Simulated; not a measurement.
Two isomers of CH6BFOSi: A = `FCOB[SiH3]`, B = `CBO[SiH2]F`.

Computed with an electronic-structure code on PBE0-D4/def2-TZVP structures; ΔE is electronic, products minus reactants. CCSD(T)/CBS adds triple-zeta CCSD(T) − MP2 to the extrapolated MP2 energy (def2 sets, frozen cores). Functionals use def2-TZVPP. B3LYP here is the variant with VWN-RPA as its local correlation; programs differ in this. One conformer a species, not always the lowest.

Which is lower in electronic energy at CCSD(T)/CBS, and by how much? (Best estimate.)

The program gave: B, by 100.8 kcal/mol.

Give E(B) − E(A) in kcal/mol with PBE0-D4, B3LYP-D4, HF/def2-TZVPP, CCSD/def2-TZVPP, r2SCAN-D4, B2PLYP, PBE-D4. (Estimate.)

The program gave: PBE0-D4 -94.1, B3LYP-D4 -97.3, HF/def2-TZVPP -103.1, CCSD/def2-TZVPP -99.6, r2SCAN-D4 -97.8, B2PLYP -100.3, PBE-D4 -90.5. None reverses the order clearly.

Largest T1 diagnostic: 0.014.

From PBE to PBE0 (25 % exact exchange), in def2-TZVPP and without D4, E(B) − E(A) moves by −3.6 kcal/mol.

Wall times of runs on species here (11 atoms): PBE-D4/def2-TZVPP single point (2 runs), 1.9 to 2.3 s each; PBE0-D4/def2-TZVP vibrational analysis, 2.7 min. They ran on 4 threads of Arm Neoverse V1 or virtual AMD Turin. The hosts were shared with other jobs. The program was a development build.
